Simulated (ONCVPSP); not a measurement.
## Scattering properties, ONCV potential for californium

ONCVPSP 4.0.1 input, shortened (lines: element, Z, core and valence counts, functional; n l f; lmax; l rc ep ncon nbas qcut; lloc lpopt rc5 dvloc0; l nproj debl; icmod fcfact rcfact), PBEsol, scalar-relativistic:

```
  Cf 98.00   13    5  -116133      upf
    1    0    2.00
    2    0    2.00
    2    1    6.00
    3    0    2.00
    3    1    6.00
    3    2   10.00
    4    0    2.00
    4    1    6.00
    4    2   10.00
    4    3   14.00
    5    0    2.00
    5    1    6.00
    5    2   10.00
    5    3   10.00
    6    0    2.00
    6    1    6.00
    7    0    1.00
    7    1    1.00
    3
    0    2.10    0.00    3    7    6.40
    1    2.15    0.00    4    7    7.40
    2    2.10    0.30    5    9    6.40
    3    1.25    0.00    5   10   16.40
    4    5    1.15   -1.00
    0    2    3.50
    1    3    1.80
    2    2    2.30
    3    1    0.90
    0    0.00    0.00
```

In the d channel the program set the typed energies aside and used 0.050, 2.350 Ha.

The phase is arctan(r·R′/R) of the radial function R(r), unwrapped; energies in Ha, scanned from -4 to 5 Ha. A pole is an energy at which the radial function vanishes at the test radius. The pseudo phase is shifted by a multiple of π to meet the all-electron one at the reference energy, and phase errors are pseudo minus all-electron; the curves can meet again beyond the range given. Levels narrower than the energy grid can be missing from the lists of poles.

| channel | radius (bohr) | reference energy (Ha) | poles, all-electron | poles, pseudo | unbroken range about the reference energy with phases within 0.05 rad | phase error 1 Ha above the reference energy (rad) |
| --- | --- | --- | --- | --- | --- | --- |
| s | 2.14 | -0.19 | -1.89, 4.19 | -1.89, 4.06 | the whole range | -0.002 |
| p | 2.19 | -0.06 | -0.36 | -0.36 | the whole range | +0.000 |
| d | 2.14 | 0.05 | 1.69 | 1.69, 4.16 | below 3.6 | -0.000 |
| f | 1.27 | -0.22 | 1.78 | 1.79 | the whole range | +0.001 |

Note: ghosts flagged at negative energy: s at -196.6 eV; GHOST(+) flagged for p at 71.4 eV, d at 113.8 eV. A true bound ghost makes a file unfit for plane-wave use.

Phases in the f channel:

```csv
E (Ha),all-electron,pseudo
-3.98,1.124,1.124
-3.74,1.097,1.097
-3.50,1.064,1.064
-3.26,1.025,1.026
-3.02,0.978,0.979
-2.78,0.920,0.920
-2.54,0.846,0.846
-2.30,0.750,0.750
-2.06,0.622,0.623
-1.82,0.451,0.452
-1.58,0.225,0.226
-1.34,-0.054,-0.053
-1.10,-0.356,-0.356
-0.86,-0.633,-0.633
-0.62,-0.856,-0.856
-0.38,-1.024,-1.024
-0.14,-1.151,-1.151
0.10,-1.247,-1.247
0.34,-1.322,-1.322
0.58,-1.383,-1.382
0.82,-1.432,-1.432
1.06,-1.474,-1.474
1.30,-1.510,-1.510
1.54,-1.542,-1.541
1.78,-1.571,-1.570
2.02,-1.597,-1.596
2.26,-1.622,-1.620
2.50,-1.646,-1.643
2.74,-1.669,-1.666
2.98,-1.691,-1.688
3.22,-1.714,-1.710
3.46,-1.737,-1.732
3.70,-1.761,-1.755
3.94,-1.786,-1.779
4.18,-1.813,-1.804
4.42,-1.843,-1.832
4.66,-1.875,-1.862
4.90,-1.912,-1.896
```

Time and hardware: the ONCVPSP run behind this took 6.8 s on one thread (processor not recorded).
